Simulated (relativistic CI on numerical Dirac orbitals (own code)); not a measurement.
## Pa L: sensitivity of the levels to the model

Base calculation: Dirac-Coulomb-Breit CI, orbitals from a KLI potential per configuration, model QED (radiative potential, 1s self-energy scaled to tabulated hydrogen-like ionisation energies), unscaled Slater integrals.

CI space (outside the closed core [Ar] 3d10): 4s2 4p6 4d6, 4s2 4p6 4d5 4f, 4s2 4p5 4d7, 4s2 4p5 4d6 4f, 4s 4p6 4d7, 4s 4p6 4d6 4f, 4s2 4p6 4d5 5s, 4s2 4p6 4d4 4f 5s, 4s2 4p6 4d5 5d, 4s 4p6 4d6 5s, 4s2 4p6 4d5 6s, 4p6 4d8, 4p5 4d9, 4p5 4d8 4f, 4s2 4p6 4d4 5s2, 4s2 4p6 4d3 4f 5s2, 4s2 4p5 4d4 4f 5s2, 4s 4p6 4d4 4f 5s2. Double excitations out of closed p, d and f shells are left out; levels of such configurations are missing from the list, as are those of other unlisted configurations, and high levels can miss mixing partners.

Variants: (1) only the first configuration. Shifts of the energy above 4s2 4p6 4d6 3F_4, in cm⁻¹, for the lowest level and the first level of each name with at least 55 % of one term (blank where a level changes its place among those of its configuration and J or its character, or is not in the variant):

```
            Level     Base    Δ(1)
 4s2 4p6 4d6 3F_4        0       0
 4s2 4p6 4d6 3P_0   127554   -8125
 4s2 4p6 4d6 5D_3   395314     -89
 4s2 4p6 4d6 3G_5   435873   +2623
 4s2 4p6 4d6 3H_6   436255   +4209
 4s2 4p6 4d6 3P_1   539854   -2451
 4s2 4p6 4d6 3F_3   548118   -1814
 4s2 4p6 4d6 5D_2   818197   -1419
 4s2 4p6 4d6 5D_0   832988   -4637
 4s2 4p6 4d6 3H_5   864528   +1625
 4s2 4p6 4d6 1I_6   880093   +3140
 4s2 4p6 4d6 1D_2  1072862   -5257
 4s2 4p6 4d6 1S_0  1157592  -10062
4s2 4p5 4d7 5G°_6  2271351        
4s2 4p5 4d7 3P°_0  2316204
```

At this charge energies of transitions that change n are usually good to better than 1 %, and those within a shell (Δn = 0) to a few per cent.

Ionisation energy from the two ground configurations alone: base 2766.89 eV. The NIST ASD value (theoretical) is 2766 eV.

LS names give the leading component of a level, which can be under half, so a name can repeat, a term be missing and a line seem to break the LS rules.

Cost: of two timed runs behind this, the shorter took 0.05 s of wall time and the longer 9.3 s, on one thread of Intel Xeon 6975P-C (Granite Rapids). The hosts were shared with other jobs, which can slow a run.
